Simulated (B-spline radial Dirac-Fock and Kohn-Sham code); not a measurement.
Db³⁺: M5-N45N45 lines in intermediate coupling

System: the Db³⁺ ion in the configuration [Rn] 5f14 6d2 (predicted ground configuration).

The run's input, task.json:

```json
{"items": [{
  "Z": 105,
  "q": 3,
  "cfg": [[1, 0, 2], [2, 0, 2], [2, 1, 6], [3, 0, 2], [3, 1, 6], [3, 2, 10], [4, 0, 2], [4, 1, 6], [4, 2, 10], [4, 3, 14], [5, 0, 2], [5, 1, 6], [5, 2, 10], [5, 3, 14], [6, 0, 2], [6, 1, 6], [6, 2, 2]],
  "A": 268,
  "rrms": 5.9599,
  "do": ["binding", "quiet", "double"]
}]}
```

Run with: `python xray_run.py task.json out`

Calculated with a radial finite-basis atomic code, using Dirac-Fock (average of configuration) total-energy differences with a finite nucleus, the Breit interaction including its frequency dependence, and self-energy and vacuum-polarisation corrections. The two-hole levels come from diagonalising the Coulomb interaction among the jj configurations; intensities are independent-particle Coulomb rates. Kinetic energies are from the vacuum level. Correlation and solid-state effects are left out. Open outer shells are spectators and are not coupled to the holes.

| kinetic energy (eV) | J | leading jj holes (weight) | leading LS term (weight) | intensity (%) |
| --- | --- | --- | --- | --- |
| 2482.7 | 0 | N4N4 (1.00) | ³P0 (0.54) | 0.1 |
| 2497.0 | 2 | N4N4 (1.00) | ³F2 (0.64) | 0.5 |
| 2577.5 | 4 | N4N5 (1.00) | ¹G4 (0.84) | 21.4 |
| 2578.4 | 1 | N4N5 (1.00) | ³P1 (1.00) | 6.4 |
| 2580.8 | 2 | N4N5 (1.00) | ³P2 (0.51) | 10.0 |
| 2586.5 | 3 | N4N5 (1.00) | ³F3 (1.00) | 10.4 |
| 2654.2 | 0 | N5N5 (1.00) | ¹S0 (0.54) | 5.6 |
| 2666.4 | 2 | N5N5 (1.00) | ¹D2 (0.48) | 18.8 |
| 2671.4 | 4 | N5N5 (1.00) | ³F4 (0.84) | 26.7 |

The strongest line, by its leading LS label ³F4, lies at 2671.4 eV. The mean weight of the leading component is 1.00 in jj and 0.71 in LS coupling, so jj labels describe these levels better.
